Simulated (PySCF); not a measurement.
**Shieldings and the share of exact exchange**

Molecule: `C[C@H](F)[GeH2][SiH3]`, C₂H₉FGeSi.

Bonds (- single, = double, # triple, : aromatic): C1-C2 1.509 Å, C2-F3 1.390 Å, C2-Ge4 1.987 Å, Ge4-Si5 2.379 Å. C1 carries H6, H7, H8; C2 carries H9; Ge4 carries H10, H11; Si5 carries H12, H13, H14. Stereochemistry as in C[C@H](F)[GeH2][SiH3]. H11 is pro-R; H10 is pro-S.

GIAO shieldings (ppm, equivalent atoms averaged) in PySCF 2.14 on the PBE0-D3(BJ)/def2-SVP geometry, basis pcSseg-1, gas phase, non-relativistic:

| functional | exact exchange (%) | σ(C2) | σ(F3) | σ(Ge4) | σ(Si5) |
| --- | --- | --- | --- | --- | --- |
| BLYP | 0 | 82.2 | 377.1 | 1480.5 | 433.0 |
| BP86 | 0 | 88.4 | 380.3 | 1501.8 | 443.8 |
| PBE | 0 | 89.0 | 378.9 | 1508.5 | 447.4 |
| PBE0 | 25 | 98.7 | 400.6 | 1562.9 | 460.1 |
| mPW1PW91 | 25 | 97.7 | 401.2 | 1554.9 | 456.2 |
| BHandHLYP | 50 | 101.1 | 416.8 | 1592.2 | 460.6 |
| HF | 100 | 117.3 | 445.0 | 1696.5 | 488.6 |

(1) Fit each shielding as a line in the percentage of exact exchange.

(2) What does the line predict for B3LYP (20 %), and what does the run give?

## Answers

(1) σ(C2) = 87.7 + 0.30 x (rms 2.8 ppm); σ(F3) = 380.8 + 0.67 x (rms 2.8 ppm); σ(Ge4) = 1500.4 + 1.97 x (rms 10.1 ppm); σ(Si5) = 442.6 + 0.46 x (rms 5.1 ppm). The functionals also differ in their semilocal parts, which the line can't hold; Hartree–Fock has no correlation at all.

(2) σ(C2): 93.7 predicted, 90.5 computed; σ(F3): 394.2 predicted, 395.3 computed; σ(Ge4): 1539.8 predicted, 1525.9 computed; σ(Si5): 451.8 predicted, 444.3 computed ppm.

Run times: 8 timed runs behind this (inputs of 14 atoms) took 9.5 to 22 s of wall time each (median 18 s), on one thread of Arm Neoverse V2. For example: HF/pcSseg-1 NMR shielding, 9.5 s; BHandHLYP/pcSseg-1 NMR shielding, 17 s; PBE0/pcSseg-1 NMR shielding, 17 s; B3LYP/pcSseg-1 NMR shielding, 18 s; BP86/pcSseg-1 NMR shielding, 22 s; PBE/pcSseg-1 NMR shielding, 22 s. Each time covers all that its run computed. The hosts were shared, so the times are rough.
